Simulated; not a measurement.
Basis sets compared for Si₄C₅. Charge 0, multiplicity 1. Geometry PBE0-D4/def2-SVP. The program on 4 threads of Intel Xeon Platinum 8488C on a shared host; times are rough, and most runs start from earlier orbitals.

Cartesian coordinates in Å:
```
Si -1.333 0.789 -2.147
Si -0.747 2.440 -0.158
Si -0.484 -1.693 -1.856
Si 1.532 -0.924 2.498
C 0.425 -1.068 1.042
C 0.423 1.103 0.189
C -0.385 -1.120 -0.139
C -0.383 0.234 -0.631
C 0.953 0.239 1.202
```

HSE06 is defined as in plane-wave codes, on full-range PBE exchange. The restricted singlet is unstable towards broken spin symmetry in Hartree–Fock (as tested in another run); at PBE-D4/def2-SVP, PBE-D4/def2-TZVPD, PBE0-D4/def2-SVP, PBE0-D4/def2-TZVP and others this wasn't settled. The structure comes from a short search, and lower isomers may exist.

Binding counts from free atoms (Si triplet, C triplet) in the same basis, without a counterpoise term.

```csv
level,functions,energy (Eh),HOMO (eV),LUMO (eV),binding per atom (eV),wall time
PBE-D4/def2-SVP,142,-1346.9532,-4.95,-4.25,5.14,1.6 s
PBE-D4/def2-TZVP,303,-1347.5541,-4.91,-4.24,5.09,3.3 s
PBE0-D4/def2-SVP,142,-1347.0451,-5.77,-3.53,4.94,2.8 s
PBE0-D4/def2-TZVP,303,-1347.6428,-5.70,-3.50,4.89,6.5 s
HSE06-D4/def2-TZVP,303,-1347.6083,-5.33,-3.87,4.90,8.5 s
```

Q: Estimate the rows for PBE-D4/def2-TZVPD, PBE0-D4/def2-TZVPD, HSE06-D4/def2-TZVPD.

A: 
```csv
level,functions,energy (Eh),HOMO (eV),LUMO (eV),binding per atom (eV),wall time
PBE-D4/def2-TZVPD,357,-1347.5555,-4.93,-4.25,5.09,7 s
PBE0-D4/def2-TZVPD,357,-1347.6440,-5.71,-3.51,4.89,12 s
HSE06-D4/def2-TZVPD,357,-1347.6095,-5.35,-3.88,4.90,13 s
```
